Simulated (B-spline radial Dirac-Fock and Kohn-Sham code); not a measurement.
Kohn-Sham estimates against Dirac-Fock for the levels of Fr¹³⁺

System: francium as Fr¹³⁺, configuration [Xe] 4f14 5d6.

The density-functional columns are spherical, spin-unpolarised Dirac-Kohn-Sham results without Breit or QED terms: −ε is minus the orbital energy of the initial state and ΔSCF the difference of two total energies. The reference in the last column comes from ΔSCF Dirac-Fock with Breit, self-energy and vacuum polarisation, finite nucleus, configuration average. All numbers are from a radial atomic solver, in eV; a selection of levels is shown. The Kohn-Sham columns are given as differences from the reference. For the 1s level of heavy atoms much of the gap between ΔSCF and the reference is the Breit and QED part, -605.5 eV here; for other levels the error of the functional can be larger.

```csv
level,LDA −ε − DF,LDA ΔSCF − DF,Dirac-Fock
K,-113.1,+597.7,101368.8
L1,-187.0,-46.4,18883.1
L2,-122.6,+58.7,18143.8
L3,-153.1,-6.4,15268.2
M1,-113.1,-66.1,4894.1
M2,-90.9,-40.4,4562.0
M3,-91.4,-46.6,3903.0
M4,-67.4,-14.6,3371.8
M5,-69.8,-18.9,3236.6
N1,-67.6,-43.1,1392.3
N2,-57.9,-33.4,1244.9
N3,-57.0,-34.0,1076.4
N4,-42.6,-19.6,838.1
N5,-42.5,-20.0,806.7
N6,-22.7,+0.1,493.6
N7,-23.0,-0.4,486.2
O1,-23.4,-9.0,458.8
O2,-16.9,-3.0,400.1
O3,-17.2,-4.2,361.2
"O4,5",-10.3,+1.5,271.7
```

Values without a named source are computed, but for edge energies of neutral atoms, which are taken from tables.
